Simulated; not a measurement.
Polarisability of neutral bohrium, [Rn] 5f14 6d5 7s2, at imaginary frequency. Calculated with a radial shooting solver on a logarithmic mesh with Libxc functionals: scalar-relativistic Kohn-Sham, LDA (Slater exchange, Perdew-Wang correlation), spin-polarised, spherical densities, finite nucleus; open shells are filled with parallel spins first (spin-orbit coupling, left out, can overturn this in heavy ions); Fermi nuclear charge, rms radius 5.97 fm (estimated from 0.836 A^(1/3) + 0.57 fm). Response by self-consistent Sternheimer equations with the Hartree and adiabatic LDA kernel, the relativistic mass of each level held fixed and spin-orbit coupling left out.

w (hartree),alpha1(iw) (bohr^3)
0.00266,51.92
0.0143,51.77
0.0360,50.92
0.0697,48.44
0.118,43.49
0.186,36.22
0.280,27.93
0.413,20.13
0.605,13.70
0.892,8.827
1.35,5.361
2.12,3.010
3.59,1.493
6.94,0.5827
17.5,0.1319

Static values: alpha1 = 51.93 bohr^3 (7.695 angstrom^3; uncoupled 108.3). C6 = 663.9, triple-dipole C9 = 23500 atomic units. One-pole (London) frequency 4 C6 / (3 alpha1^2) = 0.328 hartree, against 0.199 for minus the highest occupied eigenvalue. Recommended static value: 38 bohr^3 (Schwerdtfeger and Nagle, 2023 table).

Timing: the run behind this needed 3.1 s of wall time on one thread (processor not recorded).
